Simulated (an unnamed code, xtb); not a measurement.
One start, two levels: O3Si3, start arrangement: trigonal prism, atoms in the order Si-O-Si-O-Si-O.

```xyz
6

Si     0.2300     1.3950    -0.0836
O     -0.3430     0.1802    -1.3622
Si    -0.5657     0.3733     1.2436
O     -1.1387    -0.8414    -0.0350
Si     1.1952     0.0538     0.7579
O      0.6222    -1.1609    -0.5207
```
Charge 0, spin multiplicity 1.

With GFN2-xTB in xtb 6.7.1 the first stationary point (minimum) lies 652.9 kcal/mol below the start; the network of the start is kept, and the end is three-dimensional, 6 bonds (3 O with 1 neighbour, 3 Si with 3 neighbours), SMILES O=[Si]1[Si](=O)[Si]1=O; point group C3v.

**Question.** What does PBE-D3(BJ)/def2-TZVP, restricted as run in the unnamed code give from the same start?

**Answer.** A different structure: the first stationary point (minimum) lies 403.4 kcal/mol below the start; the atoms rearrange to a network that is planar, 6 bonds (2 O with 1 neighbour, 1 O with 2 neighbours, 1 Si with 2 neighbours, 2 Si with 3 neighbours); point group Cs.
Bonds (Å): Si1–O2 1.533, Si1–Si3 2.486, Si1–O6 1.748, Si3–O4 1.540, Si3–Si5 2.569, Si5–O6 1.657; angles (°): O2–Si1–Si3 155.2, O2–Si1–O6 122.7, Si3–Si1–O6 82.1, Si1–Si3–O4 133.3, Si1–Si3–Si5 72.9, O4–Si3–Si5 153.8, Si3–Si5–O6 81.2, Si1–O6–Si5 123.8. The multiplicity was held at 1; other spin states were not compared, and one may lie lower.
PBE-D3(BJ): Another start of this set ends 76.3 kcal/mol lower at this level (planar, 6 bonds (3 O with 2 neighbours, 3 Si with 2 neighbours); D3h). Bonds are judged by distance (1.2 times the sum of covalent radii, 1.32 for bridging hydrogen, 1.5 where pieces are held stiffly; atoms across a flat four-ring of two O, N, S or halogen bridges, and doubly bridged s-block atoms, are not joined).
